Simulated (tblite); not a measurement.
Species: C₆H₉B.
Atom-mapped SMILES: `[CH:1]#[C:2][BH:3][CH2:4]/[CH:5]=[CH:6]/[CH3:7]` (hydrogens: H8 on C1; H9 on B3; H10, H11 on C4; H12 on C5; H13 on C6; H14, H15, H16 on C7)

Computed with GFN2-xTB (tblite), gas phase: L-BFGS steps from a force-field or distance-geometry start until the largest atomic force falls under 0.01 eV/Å.

Step 28: E = -504.8513 eV
```
atom  x, y, z in Å  |  force x, y, z in eV/Å
C1      4.2815   -0.7872    0.9103    0.006  -0.005   0.010
C2      3.1789   -0.4375    0.5682   -0.017  -0.042  -0.007
B3      1.8239    0.0210    0.1121   -0.006   0.003  -0.008
C4      0.5089   -0.5833    0.7570    0.001  -0.013  -0.006
C5     -0.7065    0.2647    0.5538    0.013  -0.002   0.027
C6     -1.8110   -0.0999   -0.0785    0.048   0.040  -0.037
C7     -2.9676    0.8300   -0.3042    0.011  -0.014   0.008
H8      5.2435   -1.0903    1.2091    0.005  -0.008   0.013
H9      1.7676    0.8293   -0.7341   -0.030   0.017  -0.022
H10     0.6572   -0.7673    1.8268   -0.019   0.029  -0.010
H11     0.3311   -1.5673    0.3096    0.030  -0.022   0.002
H12    -0.6324    1.2693    0.9537   -0.025   0.000  -0.002
H13    -1.9055   -1.1012   -0.4813    0.021   0.039   0.013
H14    -3.7551    0.3531   -0.8811    0.014  -0.025   0.008
H15    -2.6344    1.7166   -0.8441   -0.038  -0.001   0.017
H16    -3.3876    1.1587    0.6462   -0.011   0.005  -0.008
```

Step 29: E = -504.8518 eV
```
atom  x, y, z in Å  |  force x, y, z in eV/Å
C1      4.2803   -0.7888    0.9107    0.019  -0.008   0.014
C2      3.1785   -0.4367    0.5699   -0.040  -0.040  -0.016
B3      1.8244    0.0205    0.1118   -0.031   0.020  -0.013
C4      0.5081   -0.5814    0.7578    0.022  -0.019  -0.003
C5     -0.7070    0.2672    0.5542    0.047  -0.002   0.031
C6     -1.8089   -0.0982   -0.0812    0.030   0.029  -0.029
C7     -2.9679    0.8282   -0.3032    0.005   0.001   0.002
H8      5.2414   -1.0933    1.2084    0.030  -0.016   0.023
H9      1.7690    0.8265   -0.7376   -0.031   0.007  -0.013
H10     0.6561   -0.7645    1.8284   -0.022   0.028  -0.029
H11     0.3319   -1.5664    0.3098    0.024   0.003   0.017
H12    -0.6345    1.2721    0.9544   -0.023  -0.014   0.001
H13    -1.9000   -1.0986   -0.4856    0.016   0.025   0.007
H14    -3.7551    0.3516   -0.8800    0.001  -0.038   0.006
H15    -2.6379    1.7156   -0.8426   -0.032   0.018   0.010
H16    -3.3863    1.1550    0.6484   -0.016   0.005  -0.005
```

Step 30: E = -504.8524 eV
```
atom  x, y, z in Å  |  force x, y, z in eV/Å
C1      4.2788   -0.7909    0.9114    0.026  -0.010   0.015
C2      3.1775   -0.4371    0.5712   -0.051  -0.035  -0.024
B3      1.8245    0.0205    0.1114   -0.041   0.030  -0.021
C4      0.5075   -0.5793    0.7587    0.042  -0.017   0.000
C5     -0.7069    0.2701    0.5551    0.068   0.001   0.020
C6     -1.8053   -0.0953   -0.0849    0.004   0.011  -0.013
C7     -2.9681    0.8261   -0.3020   -0.003   0.018  -0.007
H8      5.2393   -1.0971    1.2080    0.043  -0.019   0.028
H9      1.7699    0.8233   -0.7420   -0.031  -0.003   0.000
H10     0.6545   -0.7606    1.8298   -0.017   0.022  -0.036
H11     0.3333   -1.5655    0.3106    0.015   0.028   0.029
H12    -0.6370    1.2753    0.9553   -0.013  -0.024   0.012
H13    -1.8928   -1.0949   -0.4906    0.011   0.006  -0.004
H14    -3.7548    0.3489   -0.8783   -0.009  -0.049   0.004
H15    -2.6428    1.7150   -0.8407   -0.026   0.040   0.000
H16    -3.3851    1.1506    0.6509   -0.018   0.001  -0.003
```

Step 31: E = -504.8532 eV
```
atom  x, y, z in Å  |  force x, y, z in eV/Å
C1      4.2769   -0.7936    0.9122    0.023  -0.010   0.013
C2      3.1758   -0.4389    0.5720   -0.039  -0.026  -0.026
B3      1.8239    0.0214    0.1110   -0.026   0.023  -0.030
C4      0.5074   -0.5769    0.7596    0.050  -0.002   0.002
C5     -0.7059    0.2732    0.5563    0.063   0.005  -0.004
C6     -1.8007   -0.0915   -0.0895   -0.022  -0.008   0.008
C7     -2.9685    0.8240   -0.3009   -0.010   0.029  -0.015
H8      5.2372   -1.1015    1.2083    0.036  -0.018   0.028
H9      1.7702    0.8195   -0.7474   -0.029  -0.009   0.013
H10     0.6523   -0.7559    1.8309   -0.005   0.013  -0.026
H11     0.3355   -1.5642    0.3121    0.002   0.043   0.033
H12    -0.6397    1.2785    0.9565    0.001  -0.028   0.028
H13    -1.8838   -1.0903   -0.4967    0.004  -0.011  -0.017
H14    -3.7546    0.3446   -0.8760   -0.011  -0.053   0.004
H15    -2.6493    1.7151   -0.8387   -0.022   0.055  -0.009
H16    -3.3842    1.1453    0.6537   -0.016  -0.003  -0.003
```

**Question.** Estimate the geometry and energy of step 32. (The exact step hangs on the optimiser's Hessian estimate; all steps are aligned on step 31, rigid shifts and turns removed.)

**Answer.** E = -504.8538 eV, largest force 0.060 eV/Å
```
atom  x, y, z in Å  |  force x, y, z in eV/Å
C1      4.2749   -0.7964    0.9129    0.013  -0.009   0.008
C2      3.1737   -0.4418    0.5720   -0.006  -0.017  -0.021
B3      1.8231    0.0231    0.1108    0.008  -0.001  -0.036
C4      0.5082   -0.5744    0.7605    0.039   0.019   0.002
C5     -0.7043    0.2761    0.5571    0.032   0.008  -0.029
C6     -1.7965   -0.0878   -0.0936   -0.034  -0.020   0.025
C7     -2.9691    0.8226   -0.3001   -0.012   0.026  -0.019
H8      5.2355   -1.1056    1.2093    0.012  -0.012   0.022
H9      1.7699    0.8159   -0.7525   -0.028  -0.004   0.019
H10     0.6502   -0.7514    1.8317    0.012   0.005  -0.003
H11     0.3381   -1.5624    0.3144   -0.008   0.042   0.027
H12    -0.6417    1.2809    0.9583    0.014  -0.025   0.042
H13    -1.8751   -1.0859   -0.5027   -0.004  -0.017  -0.025
H14    -3.7546    0.3395   -0.8736   -0.003  -0.044   0.006
H15    -2.6560    1.7164   -0.8370   -0.024   0.054  -0.012
H16    -3.3840    1.1401    0.6562   -0.011  -0.006  -0.007
```

The energy changes by -0.0007 eV. The first-order estimate −F·Δx gives -0.0009 eV and the mean of the old and new forces, exact on a quadratic surface, -0.0007 eV. The step makes an angle of 75° with the force vector and moves no atom by more than 0.011 Å.

What follows is the cost of the whole relaxation. On an Arm Neoverse N1 with one thread (shared host), this took 1.2 s.
